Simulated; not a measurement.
The mean radii <r> (bohr) of the occupied orbitals of an atom or ion are listed with their occupations. Method: Dirac Kohn-Sham, RPBE, spin-unpolarised, spherical densities, point nucleus; computed with a radial shooting solver on a logarithmic mesh with Libxc functionals.

orbital  occ.      <r>
1s1/2       2  0.01257
2s1/2       2  0.05191
2p1/2       2  0.04173
2p3/2       4  0.05267
3s1/2       2   0.1353
3p1/2       2   0.1267
3p3/2       4   0.1462
3d3/2       4   0.1256
3d5/2       6   0.1313
4s1/2       2   0.2899
4p1/2       2   0.2870
4p3/2       4   0.3226
4d3/2     3.6   0.3151
4d5/2     5.4   0.3251
4f5/2       6   0.3046
4f7/2       8   0.3091
5s1/2       2   0.5491
5d3/2     0.4   0.6265
5d5/2     0.6   0.6400

Name the element and its charge. Open shells, if any, are shared by 2j + 1.

Answer. Z = 97, berkelium, charge +35: Bk35+ in [Kr] 4d9 4f14 5s2 5d1. The 1s radius gives Z: for a bare nucleus <r> = (2 gamma + 1)/(2Z) with gamma = sqrt(1 - (Z/c)^2), 0.01244 bohr for Z = 97, and screening makes it slightly larger (0.01257 here). The occupations add up to 62, and the charge is Z minus that.

Run time: the run behind this took 0.2 s of wall time on one thread (processor not recorded).
